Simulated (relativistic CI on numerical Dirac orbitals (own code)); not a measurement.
# Level scheme of Am13+

Method of calculation: Dirac-Coulomb-Breit CI, KLI orbitals optimised for each configuration, model QED, unscaled Slater integrals (own radial code, finite nucleus).

Configuration list (outside the closed core [Xe] 4f14 5d10): 6s²6p², 6s²5f², 6s6p³, 6s²6p6d, 6s6p5f², 6p²5f², 6p⁴, 6s²5f6d, 6s6p²5f, 6s²6d², 6s6p²6d, 6s²5f7s, 6s²6p6f, 6p³5f, 6s6p5f6d, 6s²5f6f. The list is cut by size and lacks configurations that can hold low levels.

The lowest level is 6s²6p² ³P0, with 71 % of that term; Hund's rules for 6s²6p² give ³P with J = 0, in agreement.

```
No.     Configuration  Term  J  E (cm⁻¹)   %       jj configuration (%)
  1            6s²6p²    ³P  0         0  71               6p1/2^2 (98)
  2            6s²6p²    ³P  1    143540  98           6p1/2 6p3/2 (98)
  3            6s²6p²    ¹D  2    153850  59           6p1/2 6p3/2 (95)
  4            6s²5f²    ³H  4    173575  88               5f5/2^2 (96)
  5            6s²5f²    ³F  2    182861  88               5f5/2^2 (81)
  6            6s²5f²    ³H  5    184905  99           5f5/2 5f7/2 (99)
  7            6s²5f²    ¹G  4    190969  48           5f5/2 5f7/2 (96)
  8            6s²5f²    ³F  3    191150  99           5f5/2 5f7/2 (99)
  9            6s²5f²    ³H  6    194738  94               5f7/2^2 (66)
 10            6s²5f²    ³F  4    204266  56               5f7/2^2 (99)
 11            6s²5f²    ¹D  2    208452  57           5f5/2 5f7/2 (72)
 12            6s²5f²    ³P  0    209288  92               5f5/2^2 (79)
 13            6s²5f²    ³P  1    214586  98           5f5/2 5f7/2 (98)
 14            6s²5f²    ¹I  6    214972  94           5f5/2 5f7/2 (66)
 15            6s²5f²    ³P  2    222070  66               5f7/2^2 (87)
 16            6s²5f²    ¹S  0    253785  87               5f7/2^2 (76)
 17   6s6p²(3P)<4P>5f   ⁵G°  2    278737  46      6s 6p1/2^2 5f5/2 (93)
 18   6s6p²(1S)<2S>5f   ³F°  3    283214  26      6s 6p1/2^2 5f5/2 (82)
 19   6s6p²(1S)<2S>5f   ³F°  4    296841  28      6s 6p1/2^2 5f7/2 (92)
 20            6s²6p²    ³P  2    307108  60               6p3/2^2 (97)
 21   6s6p²(3P)<4P>5f   ³G°  3    308982  35      6s 6p1/2^2 5f7/2 (81)
 22            6s²6p²    ¹S  0    334403  68               6p3/2^2 (92)
 23  6s6p<3P°>5f²(3H)   ⁵I°  4    337130  62      6s 6p1/2 5f5/2^2 (93)
 24        6s6p³(2P°)   ³P°  2    343507  35              6s 6p3/2 (80)
 25  6s6p<3P°>5f²(3F)   ⁵G°  2    348997  61      6s 6p1/2 5f5/2^2 (69)
 26  6s6p<3P°>5f²(3H)   ⁵I°  5    349720  55  6s 6p1/2 5f5/2 5f7/2 (63)
 27  6s6p<3P°>5f²(3F)   ⁵G°  3    356253  52  6s 6p1/2 5f5/2 5f7/2 (81)
 28           6s6p5f²   ³G°  4    359184  25  6s 6p1/2 5f5/2 5f7/2 (93)
 29  6s6p<3P°>5f²(3H)   ⁵H°  3    361159  53      6s 6p1/2 5f5/2^2 (78)
 30  6s6p<3P°>5f²(1G)   ³H°  5    362035  21      6s 6p1/2 5f5/2^2 (49)
 31  6s6p<3P°>5f²(3H)   ⁵H°  6    362382  36  6s 6p1/2 5f5/2 5f7/2 (57)
 32  6s6p<3P°>5f²(3H)   ⁵H°  4    363855  24      6s 6p1/2 5f5/2^2 (63)
 33  6s6p<3P°>5f²(3F)   ⁵F°  1    367336  45      6s 6p1/2 5f5/2^2 (67)
 34  6s6p<3P°>5f²(3F)   ³D°  2    368537  30      6s 6p1/2 5f5/2^2 (53)
 35  6s6p<3P°>5f²(3F)   ⁵D°  3    371825  22      6s 6p1/2 5f5/2^2 (51)
 36  6s6p<3P°>5f²(1G)   ³H°  4    374223  24      6s 6p1/2 5f7/2^2 (60)
 37  6s6p<3P°>5f²(3H)   ⁵G°  6    374386  38  6s 6p1/2 5f5/2 5f7/2 (58)
 38  6s6p<3P°>5f²(3P)   ⁵D°  0    375575  77      6s 6p1/2 5f5/2^2 (72)
 39  6s6p<3P°>5f²(1D)   ³D°  2    376131  21  6s 6p1/2 5f5/2 5f7/2 (55)
 40  6s6p<3P°>5f²(3H)   ⁵G°  5    377489  31  6s 6p1/2 5f5/2 5f7/2 (82)
 41  6s6p<3P°>5f²(3P)   ⁵D°  1    379183  58  6s 6p1/2 5f5/2 5f7/2 (82)
 42  6s6p<3P°>5f²(3H)   ⁵H°  7    380611  36      6s 6p1/2 5f7/2^2 (55)
 43        6s6p³(2D°)   ³D°  1    380864  30              6s 6p3/2 (63)
 44  6s6p<3P°>5f²(3F)   ⁵D°  4    380960  37  6s 6p1/2 5f5/2 5f7/2 (74)
 45  6s6p<3P°>5f²(3H)   ³I°  5    382155  48  6s 6p1/2 5f5/2 5f7/2 (81)
 46  6s6p<3P°>5f²(3F)   ³G°  3    384131  53  6s 6p1/2 5f5/2 5f7/2 (60)
 47  6s6p<3P°>5f²(1G)   ³F°  4    385276  36  6s 6p1/2 5f5/2 5f7/2 (66)
 48  6s6p<3P°>5f²(1I)   ³K°  6    387134  39  6s 6p1/2 5f5/2 5f7/2 (78)
 49           6s6p5f²   ³F°  2    387400  24  6s 6p1/2 5f5/2 5f7/2 (73)
 50  6s6p<3P°>5f²(3H)   ³H°  4    388130  42  6s 6p1/2 5f5/2 5f7/2 (72)
 51  6s6p<3P°>5f²(1G)   ³F°  3    388881  24  6s 6p1/2 5f5/2 5f7/2 (71)
 52  6s6p<3P°>5f²(3P)   ⁵P°  1    392545  34      6s 6p1/2 5f5/2^2 (51)
 53  6s6p<3P°>5f²(1D)   ³F°  2    395053  40      6s 6p1/2 5f7/2^2 (48)
 54  6s6p<3P°>5f²(3H)   ³G°  5    397107  36      6s 6p1/2 5f7/2^2 (71)
 55  6s6p<3P°>5f²(3F)   ³G°  3    397352  24  6s 6p1/2 5f5/2 5f7/2 (64)
 56  6s6p<3P°>5f²(3H)   ³G°  5    397525  29      6s 6p1/2 5f7/2^2 (48)
 57  6s6p<3P°>5f²(1D)   ³P°  2    398667  33  6s 6p1/2 5f5/2 5f7/2 (58)
 58  6s6p<3P°>5f²(1I)   ³H°  6    399447  34  6s 6p1/2 5f5/2 5f7/2 (51)
 59   6s6p²(3P)<4P>5f   ⁵G°  3    400353  33  6s 6p1/2 6p3/2 5f5/2 (72)
 60  6s6p<3P°>5f²(1D)   ³D°  1    401782  40  6s 6p1/2 5f5/2 5f7/2 (29)
 61   6s6p²(3P)<4P>5f   ⁵F°  2    402567  27  6s 6p1/2 6p3/2 5f5/2 (82)
 62  6s6p<3P°>5f²(3F)   ³G°  4    403999  29      6s 6p1/2 5f7/2^2 (67)
 63           6s6p5f²   ³P°  2    404121  24  6s 6p1/2 5f5/2 5f7/2 (52)
 64  6s6p<3P°>5f²(1I)   ³I°  7    405403  40  6s 6p1/2 5f5/2 5f7/2 (55)
 65  6s6p<3P°>5f²(3F)   ³D°  3    405646  42      6s 6p1/2 5f7/2^2 (64)
 66   6s6p²(3P)<4P>5f   ⁵G°  4    405900  52  6s 6p1/2 6p3/2 5f5/2 (54)
 67  6s6p<3P°>5f²(1I)   ³I°  5    406493  45      6s 6p1/2 5f7/2^2 (50)
 68  6s6p<3P°>5f²(3P)   ³P°  0    406765  46  6s 6p1/2 5f5/2 5f7/2 (80)
 69   6s6p²(3P)<4P>5f   ⁵F°  1    407406  60  6s 6p1/2 6p3/2 5f5/2 (82)
 70  6s6p<3P°>5f²(1I)   ³K°  6    412817  33      6s 6p1/2 5f7/2^2 (49)
```

Energies count from the lowest computed level; ° marks odd parity. Percentages are summed over parent terms; the parents shown are those of the largest component, closed shells are left out there, and <> holds an intermediate term. Filled j subshells are mostly left out of the jj labels.

The mean weight of the leading LS term, summed over parents, in these 70 levels is 49 %, and that of the leading jj configuration (from the same eigenvectors) 72 %, so the LS labels are nominal.

At this charge transitions that keep the count of f electrons are usually good to a few per cent. Terms inside the open d or f shell come out too wide with unscaled integrals, by 10 to 20 % near the neutral atom and by less at high charge. Levels and lines within the n = 5 or 6 shells can be off by up to 10 % or somewhat more, and those that change n by about 2 %, since core polarisation is missing. Levels that differ in their count of f electrons can be misplaced by several ten thousand cm⁻¹, since the correlation energy of f electrons is missing or only estimated; rates across such gaps can be off by orders of magnitude.

LS names give the leading component of a level, which can be under half, so a name can repeat, a term be missing and a line seem to break the LS rules.

Time and hardware: the calculation behind this took 1.4 s (wall time) on one thread (processor not recorded).
